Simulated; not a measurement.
C$_{7}$H$_{7}$, charge +1, singlet, geometry from GFN2-xTB (a state made from the parent by changing its charge). Base run: the program with CCSD/6-31G*.

Here is a job for the program.
Input:
```yaml
crystal:
  periodic: [false, false, false]
  atoms:
    - {symbol: C, position_ang: [2.34129826, -0.21655659, 0.05068225]}
    - {symbol: C, position_ang: [0.98372128, -0.09098855, 0.02129468]}
    - {symbol: C, position_ang: [0.36545783, 1.20304643, -0.09717360]}
    - {symbol: C, position_ang: [-0.99884820, 1.31494941, -0.12549295]}
    - {symbol: C, position_ang: [-1.79670657, 0.16618500, -0.03889343]}
    - {symbol: C, position_ang: [-1.22744224, -1.10903038, 0.07730028]}
    - {symbol: C, position_ang: [0.13419233, -1.24926119, 0.10798957]}
    - {symbol: H, position_ang: [2.99070435, 0.64507954, -0.01356934]}
    - {symbol: H, position_ang: [2.81836484, -1.18238495, 0.13931866]}
    - {symbol: H, position_ang: [0.99765768, 2.07642624, -0.16266020]}
    - {symbol: H, position_ang: [-1.46705020, 2.28376604, -0.21426102]}
    - {symbol: H, position_ang: [-2.87317149, 0.26575180, -0.06219574]}
    - {symbol: H, position_ang: [-1.86869580, -1.97522876, 0.14205189]}
    - {symbol: H, position_ang: [0.59215442, -2.22347469, 0.19707497]}
basis:
  gaussian:
    orbitals: 6-31G*
total_charge: 1
magnetization: {spin_polarized: false}
correlation: {method: ccsd}
```

Each row names what was changed in the base input (with any setting that the change needs).

```json
[
 {"change": "base", "ΔE vs base (mEh)": "0.000", "MP2 correlation (Eh)": "-0.85555", "CC correlation without the perturbative part (Eh)": "-0.90128", "basis functions": "119", "core-seconds (rough)": "10"},
 {"change": "accuracy = high", "ΔE vs base (mEh)": "-0.005", "MP2 correlation (Eh)": "-0.85556", "CC correlation without the perturbative part (Eh)": "-0.90128", "basis functions": "119", "core-seconds (rough)": "50"},
 {"change": "method = mp2", "ΔE vs base (mEh)": "45.726", "MP2 correlation (Eh)": "-0.85555", "CC correlation without the perturbative part (Eh)": "-", "basis functions": "119", "core-seconds (rough)": "5"},
 {"change": "method = bccd_t", "ΔE vs base (mEh)": "-43.184", "MP2 correlation (Eh)": "-0.85555", "CC correlation without the perturbative part (Eh)": "-0.89936", "basis functions": "119", "core-seconds (rough)": "30"},
 {"change": "diis_vectors = 4", "ΔE vs base (mEh)": "-0.001", "MP2 correlation (Eh)": "-0.85555", "CC correlation without the perturbative part (Eh)": "-0.90128", "basis functions": "119", "core-seconds (rough)": "10"},
 {"change": "method = rpa", "ΔE vs base (mEh)": "-56.339", "MP2 correlation (Eh)": "-", "CC correlation without the perturbative part (Eh)": "-", "basis functions": "119", "core-seconds (rough)": "6"},
 {"change": "lower_state_search = off", "ΔE vs base (mEh)": "0.000", "MP2 correlation (Eh)": "-0.85555", "CC correlation without the perturbative part (Eh)": "-0.90128", "basis functions": "119", "core-seconds (rough)": "10"},
 {"change": "method = ccsd_t", "ΔE vs base (mEh)": "-42.972", "MP2 correlation (Eh)": "-0.85555", "CC correlation without the perturbative part (Eh)": "-0.90128", "basis functions": "119", "core-seconds (rough)": "20"},
 {"change": "fitting = cc-pVTZ-JKFIT (mean field), cc-pVTZ-RIFIT (correlation)", "ΔE vs base (mEh)": "0.100", "MP2 correlation (Eh)": "-0.85549", "CC correlation without the perturbative part (Eh)": "-0.90126", "basis functions": "119", "core-seconds (rough)": "10"},
 {"change": "diis_vectors = 2", "ΔE vs base (mEh)": "0.000", "MP2 correlation (Eh)": "-0.85555", "CC correlation without the perturbative part (Eh)": "-0.90128", "basis functions": "119", "core-seconds (rough)": "10"}
]
```
